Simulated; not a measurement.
Reactions of H11NSi4, SMILES `[SiH3][SiH2]N[SiH2][SiH3]`.

Program: an electronic-structure code. Geometries: PBE0-D4/def2-TZVP. ΔE: electronic, gas phase. CCSD(T)/CBS adds triple-zeta CCSD(T) − MP2 to the extrapolated MP2 energy (def2 sets, frozen cores). This one scheme is used for every species. DFT in def2-TZVPP. For Ge outer-core shells are correlated without core-valence functions, which leaves a few kJ/mol of doubt a bond. Scalar relativity is left out up to krypton. One conformer a species, not always the lowest. Close contacts that the SMILES don't draw, and that count in the energies: O···B 1.68 Å in `BCO`.

| reaction | r2SCAN-D4 (eV) | CCSD(T)/CBS(def2) (eV) |
| --- | --- | --- |
| `[SiH3][SiH2]N[SiH2][SiH3]` + `O=C(O)O` → `O=C(O)O[SiH2][SiH3]` + `N[SiH2][SiH3]` | -0.29 | -0.29 |
| `[SiH3][SiH2]N[SiH2][SiH3]` + `[OH][AlH2]` → `[AlH2][O][SiH2][SiH3]` + `N[SiH2][SiH3]` | -0.52 | -0.50 |
| `[SiH3][SiH2]N[SiH2][SiH3]` + `BCS` → `BCS[SiH2][SiH3]` + `N[SiH2][SiH3]` | -0.13 | -0.09 |
| `[SiH3][SiH2]N[SiH2][SiH3]` + `BCO` → `BCO[SiH2][SiH3]` + `N[SiH2][SiH3]` | -0.26 | -0.27 |
| `[SiH3][SiH2]N[SiH2][SiH3]` + `O[SiH2]S` → `O[SiH2]S[SiH2][SiH3]` + `N[SiH2][SiH3]` | -0.14 | -0.10 |
| `[SiH3][SiH2]N[SiH2][SiH3]` + H₂O → `O[SiH2]N[SiH2][SiH3]` + SiH₄ | -1.16 | -1.16 |
| `[SiH3][SiH2]N[SiH2][SiH3]` + `O[SiH2]O` → `O[SiH2]O[SiH2][SiH3]` + `N[SiH2][SiH3]` | -0.47 | -0.45 |
| `[SiH3][SiH2]N[SiH2][SiH3]` + H–F → `F[SiH2]N[SiH2][SiH3]` + SiH₄ | -1.64 | -1.63 |
| `[SiH3][SiH2]N[SiH2][SiH3]` + `CO[SiH](F)Cl` → `[SiH3][SiH2]N[SiH2]Cl` + `CO[SiH](F)[SiH3]` | 0.09 | 0.07 |
| `[SiH3][SiH2]N[SiH2][SiH3]` + `B[N]([GeH3])C=C` → `BN(C=C)[SiH2][SiH3]` + `[SiH3][SiH2][NH][GeH3]` | 0.13 | 0.13 |

Largest T1 diagnostic: 0.015, for `O=C(O)O[SiH2][SiH3]`.

Wall times of runs on species here (2 to 16 atoms): PBE0-D4/def2-TZVPP single point (25 runs), 0.15 to 12 s each on 2 to 4 threads, plus one NVIDIA H100 GPU for 5 of the runs; PBE0-D4/def2-TZVP vibrational analysis (18 runs), 0.8 s to 6.3 min each on 2 to 4 threads, plus one NVIDIA H100 GPU for 2 of the runs. They ran on various AMD EPYC, Arm Neoverse and Intel Xeon processors (where recorded). Some hosts and some GPUs were shared, so the times are rough. The program was a development build.
